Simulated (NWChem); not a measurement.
|  | SMILES | formula | geometry optimised at |
|---|---|---|---|
| A | C1[SiH2][SiH2][Si@H](N1)C | C2H11NSi3 | PBE-D3(BJ)/def2-SVP |
| B | [CH3][Ta]([CH3])([CH3])([CH3])[F] | C4H12FTa | PBE0/def2-SVP |
| C | OC[SiH](O)O | CH6O3Si | PBE0/def2-SVP |
| D | O[SiH2]O | SiH4O2 | PBE0/def2-SVP |

**Question.** Rank by dipole moment, lowest first, as NWChem gives it at LRC-wPBEh/def2-SVP; def2 core potentials past Kr. Flexible species stand in one conformer each, which need not be the lowest.

**Answer.** B (0.52 D), D (1.04 D), A (1.51 D), C (1.82 D)
